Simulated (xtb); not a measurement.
CH$_{3}$Cl$_{2}$Si, charge +1, singlet, at a GFN2-xTB geometry of the parent state (a state made from the parent by changing its charge); GFN1-xTB (xtb 6.7.1).

The xtb input:
```
$ xtb mol.xyz --gfn 1 --chrg 1 --uhf 0 --json

# file mol.xyz
7

C     -2.01893835    -0.48835810    -0.00921030
Si    -0.23081554    -0.09736185    -0.53333853
Cl     1.04857991    -1.42708373     0.33708838
Cl     0.27405550     1.77962342     0.08689332
H     -2.11035886    -0.42589345     1.07439724
H     -2.30897346    -1.48877870    -0.31358728
H     -2.72042203     0.21471190    -0.44649774
```

Q: Write the output that xtb gives for this input, abridged.

A: 
```
   ID    Z sym.   atoms
    1    6 C      1
    2   14 Si     2
    3   17 Cl     3, 4
    4    1 H      5-7

           -------------------------------------------------
          |                Calculation Setup                |
           -------------------------------------------------

           -------------------------------------------------
          |                 G F N 1 - x T B                 |
           -------------------------------------------------

          ...................................................
          :                      SETUP                      :
          :.................................................:
          :  # basis functions                  40          :
          :  # atomic orbitals                  37          :
          :  # shells                           17          :
          :  # electrons                        24          :
          :  # halogen bonds                     0          :
          :  max. iterations                   250          :
          :  Hamiltonian                  GFN1-xTB          :
          :  restarted?                      false          :
          :  GBSA solvation                  false          :
          :  PC potential                    false          :
          :  electronic temp.          300.0000000     K    :
          :  accuracy                    1.0000000          :
          :  -> integral cutoff          0.2500000E+02      :
          :  -> integral neglect         0.1000000E-07      :
          :  -> SCF convergence          0.1000000E-05 Eh   :
          :  -> wf. convergence          0.2000000E-04 e    :
          :  Broyden damping             0.4000000          :
          :  net charge                          1          :
          :  unpaired electrons                  0          :
          ...................................................

 iter      E             dE          RMSdq      gap      omega  full diag
   1    -13.7851797 -0.137852E+02  0.807E+00    2.64       0.0  T
   2    -13.8055289 -0.203492E-01  0.452E+00    3.37       1.0  T
   3    -13.7715738  0.339551E-01  0.195E+00    2.55       1.0  T
   4    -13.8096313 -0.380575E-01  0.589E-01    3.25       1.0  T
   5    -13.8126866 -0.305533E-02  0.149E-01    3.12       1.0  T
   6    -13.8126942 -0.765819E-05  0.201E-02    3.11       1.9  T
   7    -13.8126965 -0.223531E-05  0.470E-03    3.12       8.0  T
   8    -13.8126966 -0.977367E-07  0.519E-04    3.12      72.8  T
   9    -13.8126966 -0.259192E-08  0.143E-04    3.12     263.7  T
  10    -13.8126966 -0.135802E-10  0.921E-06    3.12    4102.5  T

   *** convergence criteria satisfied after 10 iterations ***

         :::::::::::::::::::::::::::::::::::::::::::::::::::::
         ::                     SUMMARY                     ::
         :::::::::::::::::::::::::::::::::::::::::::::::::::::
         :: total energy             -13.729336235402 Eh    ::
         :: gradient norm              0.081686550048 Eh/a0 ::
         :: HOMO-LUMO gap              3.117481567147 eV    ::
         ::.................................................::
         :: SCC energy               -13.812696578169 Eh    ::
         :: -> electrostatic           0.091711825578 Eh    ::
         :: repulsion energy           0.086276068771 Eh    ::
         :: dispersion energy         -0.002915726004 Eh    ::
         :: halogen bond corr.         0.000000000000 Eh    ::
         :: add. restraining           0.000000000000 Eh    ::
         :: total charge               1.000000000000 e     ::
         :::::::::::::::::::::::::::::::::::::::::::::::::::::

           -------------------------------------------------
          |                Property Printout                |
           -------------------------------------------------

    * Orbital Energies and Occupations

         #    Occupation            Energy/Eh            Energy/eV
      -------------------------------------------------------------
         1        2.0000           -1.1177622             -30.4159
         2        2.0000           -1.1162448             -30.3746
         3        2.0000           -0.8268599             -22.5000
         4        2.0000           -0.7752003             -21.0943
         5        2.0000           -0.7090556             -19.2944
         6        2.0000           -0.7079487             -19.2643
         7        2.0000           -0.6805848             -18.5197
         8        2.0000           -0.6735249             -18.3275
         9        2.0000           -0.6680563             -18.1787
        10        2.0000           -0.6594878             -17.9456
        11        2.0000           -0.6425100             -17.4836
        12        2.0000           -0.6422115             -17.4755 (HOMO)
        13                         -0.5276462             -14.3580 (LUMO)
        14                         -0.3632607              -9.8848
        15                         -0.3617495              -9.8437
        16                         -0.3378457              -9.1932
        17                         -0.2884600              -7.8494
        18                         -0.2681608              -7.2970
        19                         -0.2674041              -7.2764
        20                         -0.2553980              -6.9497
        21                         -0.2510149              -6.8305
        22                         -0.2452138              -6.6726
        23                         -0.2442824              -6.6473
       ...                                ...                  ...
        37                          0.6809562              18.5298
      -------------------------------------------------------------
                  HL-Gap            0.1145653 Eh            3.1175 eV
             Fermi-level           -0.5849289 Eh          -15.9167 eV

  Mulliken/CM5 charges         n(s)   n(p)   n(d)
     1C    -0.11459 -0.22593   1.013  3.101  0.000
     2Si    0.57296  0.43205   1.302  1.143  0.982
     3Cl    0.12239  0.16606   1.886  5.002 -0.010
     4Cl    0.12239  0.16606   1.886  5.002 -0.010
     5H     0.10277  0.15776   0.897  0.000  0.000
     6H     0.09704  0.15200   0.903  0.000  0.000
     7H     0.09704  0.15200   0.903  0.000  0.000

Wiberg/Mayer (AO) data.
largest (>0.10) Wiberg bond orders for each atom

 ---------------------------------------------------------------------------
     #   Z sym  total        # sym  WBO       # sym  WBO       # sym  WBO
 ---------------------------------------------------------------------------
     1   6 C    3.996 --     2 Si   1.040     7 H    0.934     6 H    0.934
                             5 H    0.914
     2  14 Si   4.349 --     3 Cl   1.573     4 Cl   1.573     1 C    1.040
     3  17 Cl   1.739 --     2 Si   1.573
     4  17 Cl   1.739 --     2 Si   1.573
     5   1 H    0.990 --     1 C    0.914
     6   1 H    0.990 --     1 C    0.934
     7   1 H    0.990 --     1 C    0.934
 ---------------------------------------------------------------------------

Topologies differ in total number of bonds
Writing topology from bond orders to xtbtopo.mol

 dipole moment from electron density (au)
     X       Y       Z
  -1.1614  -0.3955  -1.4742  total (Debye):    4.875

           -------------------------------------------------
          | TOTAL ENERGY              -13.729336235402 Eh   |
          | GRADIENT NORM               0.081686550048 Eh/α |
          | HOMO-LUMO GAP               3.117481567147 eV   |
           -------------------------------------------------

normal termination of xtb
```
